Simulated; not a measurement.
Born–Oppenheimer molecular dynamics of CH5BOSi (9 atoms, charge 0, multiplicity 1). It starts at the highest image of a converged band. Of that band: Neighbouring images differ by up to 1.3 eV, so the band resolves the path poorly. A vibrational analysis at the climbing image gives one clearly imaginary mode, 1557i cm⁻¹: a first-order saddle point.

Computed with RKS PBE0/def2-SVP.

```yaml
ensemble: NVE (velocity Verlet)
time_step: 0.5 fs
steps_asked: 200
starting_velocities_drawn_for: 100 K
seed: 8793
```

Frames 0.5 fs apart, positions in Å, forces in eV/Å.

Velocities at 10 fs (Å/ps):

```
B -0.73 2.87 1.26
C -1.31 -3.17 0.03
Si 2.09 -0.10 -1.58
O -0.89 -1.16 0.11
H 4.53 2.30 3.55
H -0.66 2.11 2.05
H 0.04 -3.49 -1.45
H -22.02 34.85 26.73
H -2.55 -7.55 -2.47
```

```xyz
9
Properties=species:S:1:pos:R:3:forces:R:3 time_fs=10 energy_less_start_eV=-0.066 T=174
B -0.111 1.101 -0.859 -0.95 1.47 0.14
C 0.523 -0.209 -1.063 0.19 -0.48 -0.09
Si 0.658 -1.240 0.324 1.09 -0.77 -1.38
O -0.187 -0.591 1.772 -0.19 -0.74 0.66
H -0.209 1.917 -1.798 -0.01 -0.33 0.65
H -0.635 1.425 0.247 0.36 -0.08 -0.65
H 0.911 -0.483 -2.047 0.18 -0.18 0.03
H -0.107 -1.759 1.758 -0.55 1.13 0.68
H -1.025 -0.087 1.716 -0.13 -0.01 -0.04
9
Properties=species:S:1:pos:R:3:forces:R:3 time_fs=10.5 energy_less_start_eV=-0.114 T=227
B -0.111 1.103 -0.859 -0.89 1.35 0.12
C 0.523 -0.211 -1.063 0.13 -0.34 -0.10
Si 0.659 -1.240 0.324 1.24 -0.89 -1.50
O -0.187 -0.591 1.772 -0.19 -0.80 0.72
H -0.207 1.918 -1.795 -0.02 -0.30 0.62
H -0.635 1.426 0.247 0.35 -0.08 -0.64
H 0.911 -0.485 -2.048 0.16 -0.17 0.06
H -0.119 -1.740 1.772 -0.62 1.24 0.75
H -1.027 -0.091 1.715 -0.17 0.00 -0.04
9
Properties=species:S:1:pos:R:3:forces:R:3 time_fs=11 energy_less_start_eV=-0.175 T=294
B -0.112 1.105 -0.858 -0.81 1.19 0.09
C 0.522 -0.212 -1.063 0.06 -0.19 -0.11
Si 0.661 -1.240 0.323 1.41 -1.02 -1.63
O -0.188 -0.592 1.772 -0.20 -0.81 0.78
H -0.205 1.918 -1.791 -0.03 -0.24 0.57
H -0.634 1.426 0.246 0.33 -0.07 -0.59
H 0.912 -0.487 -2.048 0.14 -0.16 0.09
H -0.132 -1.718 1.788 -0.70 1.31 0.83
H -1.029 -0.094 1.714 -0.20 -0.01 -0.03
9
Properties=species:S:1:pos:R:3:forces:R:3 time_fs=11.5 energy_less_start_eV=-0.248 T=375
B -0.113 1.107 -0.857 -0.70 0.99 0.06
C 0.521 -0.214 -1.063 -0.02 -0.03 -0.12
Si 0.662 -1.241 0.321 1.58 -1.15 -1.77
O -0.188 -0.593 1.772 -0.25 -0.73 0.83
H -0.203 1.917 -1.786 -0.04 -0.16 0.49
H -0.632 1.427 0.243 0.29 -0.06 -0.51
H 0.913 -0.490 -2.049 0.12 -0.14 0.12
H -0.147 -1.693 1.806 -0.77 1.31 0.91
H -1.031 -0.098 1.712 -0.21 -0.03 -0.02
9
Properties=species:S:1:pos:R:3:forces:R:3 time_fs=12 energy_less_start_eV=-0.332 T=467
B -0.114 1.109 -0.856 -0.59 0.76 0.03
C 0.521 -0.216 -1.063 -0.10 0.14 -0.12
Si 0.663 -1.241 0.320 1.74 -1.29 -1.89
O -0.189 -0.594 1.773 -0.32 -0.51 0.87
H -0.200 1.916 -1.779 -0.05 -0.06 0.39
H -0.630 1.427 0.239 0.23 -0.03 -0.41
H 0.914 -0.493 -2.049 0.10 -0.13 0.14
H -0.163 -1.665 1.826 -0.84 1.17 1.00
H -1.034 -0.102 1.711 -0.19 -0.05 0.00
9
Properties=species:S:1:pos:R:3:forces:R:3 time_fs=12.5 energy_less_start_eV=-0.418 T=562
B -0.115 1.112 -0.856 -0.45 0.51 -0.01
C 0.520 -0.218 -1.063 -0.19 0.31 -0.12
Si 0.665 -1.241 0.319 1.90 -1.43 -1.98
O -0.189 -0.595 1.773 -0.43 -0.09 0.87
H -0.199 1.915 -1.772 -0.06 0.05 0.26
H -0.627 1.428 0.234 0.17 -0.01 -0.28
H 0.915 -0.497 -2.048 0.09 -0.11 0.16
H -0.182 -1.635 1.848 -0.89 0.85 1.09
H -1.037 -0.106 1.709 -0.14 -0.08 0.01
9
Properties=species:S:1:pos:R:3:forces:R:3 time_fs=13 energy_less_start_eV=-0.499 T=650
B -0.116 1.115 -0.855 -0.32 0.25 -0.05
C 0.520 -0.219 -1.063 -0.27 0.48 -0.12
Si 0.667 -1.242 0.317 2.02 -1.57 -2.04
O -0.190 -0.596 1.774 -0.54 0.56 0.82
H -0.197 1.914 -1.764 -0.07 0.17 0.12
H -0.623 1.428 0.229 0.10 0.03 -0.14
H 0.917 -0.500 -2.048 0.07 -0.10 0.18
H -0.203 -1.602 1.873 -0.92 0.28 1.20
H -1.041 -0.110 1.708 -0.07 -0.10 0.03
9
Properties=species:S:1:pos:R:3:forces:R:3 time_fs=13.5 energy_less_start_eV=-0.562 T=719
B -0.118 1.117 -0.854 -0.17 -0.02 -0.09
C 0.519 -0.221 -1.063 -0.35 0.64 -0.11
Si 0.669 -1.243 0.315 2.10 -1.70 -2.03
O -0.191 -0.597 1.775 -0.65 1.46 0.69
H -0.195 1.914 -1.755 -0.08 0.29 -0.02
H -0.620 1.429 0.223 0.02 0.06 0.02
H 0.919 -0.504 -2.046 0.06 -0.08 0.18
H -0.226 -1.568 1.901 -0.94 -0.56 1.33
H -1.044 -0.115 1.707 0.00 -0.10 0.04
9
Properties=species:S:1:pos:R:3:forces:R:3 time_fs=14 energy_less_start_eV=-0.604 T=766
B -0.119 1.120 -0.854 -0.04 -0.27 -0.14
C 0.518 -0.222 -1.064 -0.43 0.79 -0.10
Si 0.671 -1.244 0.313 2.14 -1.82 -1.96
O -0.192 -0.598 1.776 -0.72 2.49 0.48
H -0.194 1.914 -1.747 -0.08 0.41 -0.16
H -0.616 1.429 0.217 -0.05 0.10 0.17
H 0.921 -0.508 -2.045 0.05 -0.07 0.18
H -0.251 -1.536 1.933 -0.94 -1.56 1.49
H -1.048 -0.119 1.705 0.08 -0.06 0.04
9
Properties=species:S:1:pos:R:3:forces:R:3 time_fs=14.5 energy_less_start_eV=-0.634 T=801
B -0.120 1.123 -0.853 0.09 -0.51 -0.19
C 0.517 -0.224 -1.064 -0.50 0.93 -0.09
Si 0.673 -1.245 0.311 2.13 -1.94 -1.83
O -0.193 -0.598 1.777 -0.75 3.37 0.21
H -0.192 1.915 -1.739 -0.09 0.52 -0.29
H -0.612 1.430 0.211 -0.13 0.13 0.33
H 0.923 -0.513 -2.043 0.04 -0.06 0.17
H -0.278 -1.508 1.967 -0.94 -2.45 1.66
H -1.052 -0.124 1.704 0.14 0.01 0.03
9
Properties=species:S:1:pos:R:3:forces:R:3 time_fs=15 energy_less_start_eV=-0.674 T=846
B -0.122 1.125 -0.852 0.21 -0.71 -0.24
C 0.516 -0.225 -1.064 -0.57 1.05 -0.08
Si 0.676 -1.246 0.309 2.09 -2.04 -1.65
O -0.194 -0.598 1.778 -0.77 3.77 0.00
H -0.191 1.917 -1.732 -0.09 0.60 -0.40
H -0.609 1.431 0.207 -0.19 0.16 0.47
H 0.925 -0.517 -2.041 0.04 -0.04 0.15
H -0.308 -1.485 2.006 -0.89 -2.90 1.76
H -1.055 -0.129 1.703 0.18 0.12 0.00
9
Properties=species:S:1:pos:R:3:forces:R:3 time_fs=15.5 energy_less_start_eV=-0.739 T=918
B -0.123 1.128 -0.852 0.31 -0.87 -0.30
C 0.515 -0.226 -1.064 -0.63 1.16 -0.06
Si 0.678 -1.247 0.307 2.03 -2.13 -1.45
O -0.195 -0.597 1.779 -0.86 3.45 -0.03
H -0.190 1.921 -1.726 -0.09 0.65 -0.48
H -0.606 1.433 0.203 -0.25 0.18 0.58
H 0.928 -0.521 -2.038 0.04 -0.03 0.13
H -0.340 -1.469 2.049 -0.73 -2.68 1.66
H -1.058 -0.134 1.702 0.19 0.26 -0.05
```

Of the whole run (100 fs, mean temperature of the second half 621 K): The conserved energy stayed within 0.5 meV per atom of its start (net change -0.061 meV per atom), so the integration is sound. The kinetic energy rose, since the run started high on the potential surface and went downhill. It ends in pieces (CH3BSi + H2O), so much of that is their flight and rotation, not heat. A run of 0.1 ps of so small a system gives no equilibrium averages. The orbitals stay closed-shell, which can raise the energy where a bond breaks towards radicals; this wasn't checked here.

Time of the run: 5 min on 2 threads of Intel(R) Xeon(R) Platinum 8488C (Sapphire Rapids), with other jobs on the host, peak memory 0.17 GiB.
